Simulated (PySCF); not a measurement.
Geometries of 2 isomers of C6H8CuN (singlet state), from PySCF, PBE0-D3(BJ)/def2-SVP geometry optimisation, gas phase. One conformer each, no zero-point energy, no frequencies.

Problem. Which is lower in electronic energy at this level?
A.
```xyz
16
angstrom
Cu     0.000   -0.040    1.889
N     -0.005   -0.072    3.862
H     -0.746   -0.668    4.233
H     -0.145    0.858    4.258
H      0.876   -0.426    4.238
C      0.000   -0.004    0.000
C     -1.192   -0.077   -0.749
C     -1.200   -0.051   -2.145
C     -0.002    0.051   -2.850
C      1.197    0.126   -2.143
C      1.190    0.098   -0.747
H     -2.155   -0.157   -0.234
H     -2.149   -0.109   -2.687
H     -0.003    0.072   -3.944
H      2.145    0.206   -2.683
H      2.154    0.159   -0.230
```
B.
```xyz
16
angstrom
Cu     0.016   -0.001   -1.874
N      0.000   -0.001    0.071
C      0.041    1.151    0.756
C      0.033    1.194    2.145
C     -0.021   -0.003    2.854
C     -0.065   -1.200    2.142
C     -0.053   -1.153    0.753
H      0.083    2.066    0.160
H      0.070    2.157    2.657
H     -0.029   -0.004    3.946
H     -0.108   -2.164    2.652
H     -0.087   -2.068    0.156
C      0.022   -0.001   -3.781
H     -1.002    0.055   -4.191
H      0.484   -0.919   -4.188
H      0.584    0.856   -4.193
```

Solution. A. That is Cu(NH3)Ph, `[NH3]->[Cu][c]1ccccc1`, 8.0 kcal/mol below the other.

```json
{"SMILES": "[NH3]->[Cu][c]1ccccc1", "atoms numbered as above": "–", "E (Eh)": "-1927.72746", "relative (kcal/mol)": "0.0", "relative (kJ/mol)": "0.0", "dipole (D)": "8.18"}
{"SMILES": "[CH3][Cu]<-[n]1ccccc1", "atoms numbered as above": "–", "E (Eh)": "-1927.71465", "relative (kcal/mol)": "8.0", "relative (kJ/mol)": "33.6", "dipole (D)": "7.77"}
```

Cost: of two timed runs behind this (PBE0-D3(BJ)/def2-SVP geometry optimisation; inputs of 16 atoms), the shorter needed 97 s of wall time and the longer 3.3 min, on one thread of Arm Neoverse V1 or Intel Xeon 6975P-C. The hosts were shared with other jobs, which can slow a run.
